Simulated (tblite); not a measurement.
A geometry optimisation, step by step.

Compound: CH₈GeOSi.
Bonds: C1–O2, O2–Si3, Si3–Ge4. Hydrogens: H5, H6, H7 on C1; H8, H9 on Si3; H10, H11, H12 on Ge4.

Computed with GFN2-xTB (tblite), gas phase: L-BFGS steps from a force-field or distance-geometry start until the largest atomic force falls under 0.01 eV/Å. 9 of its 75 geometries are shown.

Step 0: E = -380.0162 eV, largest atomic force 2.091 eV/Å
```
atom  x, y, z in Å  |  force x, y, z in eV/Å
C1      2.086    0.435    0.100    0.774   0.749  -0.354
O2      0.957    0.283   -0.701   -1.171  -1.193   1.256
Si3    -0.161   -0.859   -0.113   -0.057   0.996  -1.075
Ge4    -2.200    0.292   -0.128    0.726   0.056   0.318
H5      2.826    0.999   -0.504   -0.135  -0.430   0.269
H6      2.465   -0.551    0.372    0.329   0.253   0.116
H7      1.913    1.047    1.010   -0.187  -0.440  -0.383
H8     -0.198   -1.965   -1.085    0.259   0.016   0.212
H9      0.142   -1.344    1.240    0.171  -0.003  -0.151
H10    -3.269   -0.561   -0.824    0.078   0.560   0.358
H11    -2.038    1.688   -0.782   -0.456  -0.569   0.276
H12    -2.523    0.536    1.389   -0.332   0.003  -0.842
```

Step 9: E = -380.4122 eV, largest atomic force 0.312 eV/Å
```
atom  x, y, z in Å  |  force x, y, z in eV/Å
C1      2.133    0.438    0.106    0.041   0.025  -0.034
O2      0.926    0.251   -0.576    0.176  -0.171   0.193
Si3    -0.160   -0.880   -0.165   -0.143  -0.080   0.074
Ge4    -2.146    0.296   -0.114   -0.102   0.052   0.037
H5      2.811    0.972   -0.556    0.073   0.092   0.008
H6      2.600   -0.510    0.401   -0.140   0.141  -0.073
H7      1.937    1.033    1.005    0.176  -0.045  -0.082
H8     -0.124   -2.023   -1.087    0.073   0.083   0.041
H9      0.157   -1.373    1.184   -0.018  -0.087  -0.052
H10    -3.296   -0.417   -0.738   -0.121  -0.057  -0.080
H11    -2.172    1.647   -0.756   -0.013   0.026  -0.017
H12    -2.665    0.565    1.271   -0.002   0.021  -0.016
```

Step 18: E = -380.4487 eV, largest atomic force 0.174 eV/Å
```
atom  x, y, z in Å  |  force x, y, z in eV/Å
C1      2.176    0.443    0.102   -0.002   0.039   0.005
O2      0.934    0.229   -0.503    0.070   0.016   0.158
Si3    -0.187   -0.883   -0.125    0.104  -0.079   0.052
Ge4    -2.197    0.292   -0.126    0.088  -0.005   0.048
H5      2.816    0.991   -0.591   -0.027  -0.042  -0.084
H6      2.670   -0.494    0.381   -0.118   0.087  -0.061
H7      2.041    1.056    0.998    0.040  -0.071   0.020
H8     -0.084   -1.992   -1.082   -0.051   0.043  -0.016
H9      0.115   -1.473    1.193   -0.091   0.063  -0.056
H10    -3.359   -0.407   -0.762   -0.001  -0.040  -0.019
H11    -2.211    1.647   -0.764    0.014   0.011  -0.048
H12    -2.714    0.591    1.254   -0.026  -0.022  -0.001
```

Step 28: E = -380.4893 eV, largest atomic force 0.205 eV/Å
```
atom  x, y, z in Å  |  force x, y, z in eV/Å
C1      2.218    0.462    0.102   -0.059  -0.001  -0.006
O2      0.881    0.306   -0.275    0.017   0.000   0.135
Si3    -0.199   -0.885   -0.066    0.106  -0.020   0.089
Ge4    -2.196    0.283   -0.127   -0.004  -0.042  -0.042
H5      2.754    0.980   -0.697   -0.054  -0.054  -0.012
H6      2.706   -0.493    0.300   -0.047  -0.038  -0.042
H7      2.273    1.075    1.008   -0.044  -0.053  -0.051
H8     -0.091   -1.908   -1.121    0.082   0.066   0.123
H9     -0.039   -1.562    1.239    0.057   0.044  -0.192
H10    -3.323   -0.447   -0.788   -0.011  -0.050  -0.035
H11    -2.203    1.605   -0.820   -0.016   0.094  -0.013
H12    -2.780    0.582    1.219   -0.027   0.053   0.046
```

Step 37: E = -380.5257 eV, largest atomic force 0.126 eV/Å
```
atom  x, y, z in Å  |  force x, y, z in eV/Å
C1      2.228    0.452    0.107   -0.088  -0.009  -0.039
O2      0.837    0.394    0.029   -0.090   0.014  -0.062
Si3    -0.203   -0.842    0.001    0.025  -0.086   0.074
Ge4    -2.212    0.296   -0.141    0.047  -0.063  -0.010
H5      2.602    0.937   -0.797    0.066  -0.023   0.005
H6      2.675   -0.539    0.197   -0.023   0.043   0.025
H7      2.499    1.060    0.974    0.050  -0.060  -0.005
H8      0.020   -1.803   -1.092    0.052   0.114  -0.016
H9     -0.091   -1.658    1.218    0.019   0.002   0.036
H10    -3.270   -0.516   -0.830    0.003   0.043  -0.012
H11    -2.222    1.607   -0.865   -0.040   0.001  -0.011
H12    -2.860    0.612    1.173   -0.021   0.025   0.017
```

Step 46: E = -380.5359 eV, largest atomic force 0.040 eV/Å
```
atom  x, y, z in Å  |  force x, y, z in eV/Å
C1      2.206    0.443    0.100    0.002  -0.001   0.007
O2      0.814    0.421    0.039   -0.001   0.003  -0.026
Si3    -0.196   -0.842    0.026   -0.014   0.015  -0.009
Ge4    -2.208    0.292   -0.137   -0.010  -0.019   0.001
H5      2.596    0.916   -0.805   -0.001  -0.017  -0.005
H6      2.623   -0.560    0.186    0.005   0.003   0.002
H7      2.509    1.035    0.965    0.031  -0.002   0.025
H8      0.078   -1.750   -1.096    0.003   0.018   0.010
H9     -0.059   -1.664    1.238    0.002   0.024  -0.018
H10    -3.258   -0.515   -0.842   -0.015   0.003   0.011
H11    -2.233    1.600   -0.868    0.018  -0.017  -0.001
H12    -2.870    0.623    1.168   -0.020  -0.009   0.004
```

Step 56: E = -380.5374 eV, largest atomic force 0.016 eV/Å
```
atom  x, y, z in Å  |  force x, y, z in eV/Å
C1      2.208    0.440    0.100    0.004  -0.003   0.006
O2      0.815    0.434    0.032    0.001  -0.002  -0.002
Si3    -0.196   -0.829    0.023   -0.005   0.006  -0.005
Ge4    -2.219    0.284   -0.132    0.003  -0.005  -0.015
H5      2.606    0.906   -0.804    0.007  -0.005   0.003
H6      2.613   -0.568    0.189   -0.002  -0.005  -0.006
H7      2.518    1.025    0.968    0.006   0.008   0.003
H8      0.088   -1.735   -1.099   -0.008   0.005   0.001
H9     -0.050   -1.646    1.236    0.004   0.002   0.004
H10    -3.273   -0.517   -0.838    0.008  -0.003   0.003
H11    -2.224    1.588   -0.869   -0.014   0.002   0.005
H12    -2.886    0.617    1.169   -0.003   0.001   0.003
```

Step 65: E = -380.5380 eV, largest atomic force 0.027 eV/Å
```
atom  x, y, z in Å  |  force x, y, z in eV/Å
C1      2.214    0.436    0.102    0.013  -0.012  -0.004
O2      0.822    0.443    0.025   -0.007  -0.002  -0.006
Si3    -0.194   -0.816    0.021   -0.005   0.006  -0.006
Ge4    -2.224    0.284   -0.135    0.009  -0.003  -0.009
H5      2.625    0.893   -0.800   -0.003   0.019  -0.008
H6      2.609   -0.576    0.193    0.003  -0.020   0.014
H7      2.526    1.018    0.971   -0.002   0.005  -0.001
H8      0.077   -1.726   -1.102    0.003   0.008   0.009
H9     -0.039   -1.628    1.235   -0.007  -0.001  -0.003
H10    -3.271   -0.531   -0.836    0.012   0.004   0.001
H11    -2.251    1.590   -0.867   -0.006  -0.001  -0.011
H12    -2.893    0.611    1.166   -0.010  -0.003   0.025
```

Step 74: E = -380.5383 eV, largest atomic force 0.006 eV/Å
```
atom  x, y, z in Å  |  force x, y, z in eV/Å
C1      2.222    0.431    0.102   -0.001  -0.001  -0.003
O2      0.829    0.450    0.025   -0.004   0.000   0.001
Si3    -0.194   -0.803    0.020   -0.002   0.000  -0.001
Ge4    -2.228    0.288   -0.133   -0.002   0.000   0.003
H5      2.635    0.886   -0.800    0.002  -0.003  -0.004
H6      2.607   -0.585    0.197    0.005   0.000   0.000
H7      2.538    1.014    0.970   -0.003   0.001   0.005
H8      0.075   -1.712   -1.102    0.005   0.000  -0.003
H9     -0.044   -1.620    1.233   -0.002   0.003   0.001
H10    -3.261   -0.542   -0.836    0.000  -0.004   0.001
H11    -2.276    1.590   -0.871    0.001   0.005   0.000
H12    -2.902    0.603    1.169    0.001   0.000   0.000
```

**Question.** Summarise the path.

**Answer.** The energy falls by 50.38 kJ/mol from step 0 to step 74; nine tenths of that is first reached at step 28. It falls at every step. The largest force goes from 2.091 to 0.006 eV/Å. Among the bonds O2–Si3 changes most, from 1.703 to 1.618 Å; the atoms move by 0.378 Å rms after alignment.

What follows is the cost of the whole relaxation. The run took 1.2 s wall, 1.0 s CPU on Intel Xeon at 2.50 GHz, one thread, no GPU, shared host with 64 logical CPUs at a one-minute load of 63.
